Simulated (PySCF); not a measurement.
Computed XPS line lists of a few unrelated compounds.

Computed, not measured: delta-SCF UKS SCAN, pcX-2 on the ionised atom, pcseg-1 elsewhere, spin-free X2C (PySCF). Geometries: PBE0-D3(BJ)/def2-SVP; isolated species, one conformer each.

Line lists (1s up to Mg, 2p3/2 beyond, nothing for Ge; areas count atoms within a level, one atom standing for each set equivalent by bonding):
1. C 1s: 289.90 (area 1), 292.14 (area 1) eV; N 1s: 405.00 eV; O 1s: 538.29 eV; Si 2p3/2: 107.59 eV
2. C 1s: 290.14 (area 1), 290.14 (area 1) eV; Si 2p3/2: 106.54 eV
3. B 1s: 193.46 eV; C 1s: 289.08 (area 1), 290.45 (area 1), 290.53 (area 1), 290.97 (area 1), 291.82 (area 1), 291.88 (area 1), 292.30 (area 1) eV; N 1s: 406.51 eV

Structures:
A. `C#[C][GeH2][GeH2][SiH3]`
B. `C=CO[SiH2]N`
C. `C[N+]1([C@H](C#C)CC[BH2-]1)C`

Task: Which list belongs to which compound?

Result: 
- 1 = B: no other candidate has this set of levels. C 1s: 289.90 terminal =CH2 carbon, 292.14 vinylic carbon bearing oxygen; N 1s: 405.00 silicon-bound nitrogen; O 1s: 538.29 silyl ether oxygen; Si 2p3/2: 107.59 oxygen-bound silicon.
- 2 = A: no other candidate has this set of levels. C 1s: 290.14 alkyne carbon, 290.14 terminal alkyne carbon; Si 2p3/2: 106.54 SiH3 silicon.
- 3 = C: no other candidate has this set of levels. B 1s: 193.46 four-coordinate boron; C 1s: 289.08 sp3 carbon bound to boron, 290.45 ring CH2 carbon, 290.53 terminal alkyne carbon, 290.97 alkyne carbon, 291.82 N-methyl carbon, 291.88 N-methyl carbon, 292.30 sp3 carbon bound to nitrogen; N 1s: 406.51 nitrogen bonded to B and 3 C.

Spin–orbit coupling isn't in the SCF: each 2p doublet comes from a relaxed spin-free hole plus a matrix of the shell (mean-field spin–orbit coupling and the ground-state 2p splitting), with 2p3/2 averaged over its two sublevels. 3 of these hole states are spin-contaminated (⟨S²⟩ up to 0.87, against 0.75; counted from 0.85) and less certain.

Cost: 3 timed runs behind this (inputs of 12 to 23 atoms) needed 32 s to 5.6 min of wall time each, on one thread of Arm Neoverse N1 or Arm Neoverse V1 (where recorded). Some hosts were shared, so the times are rough.
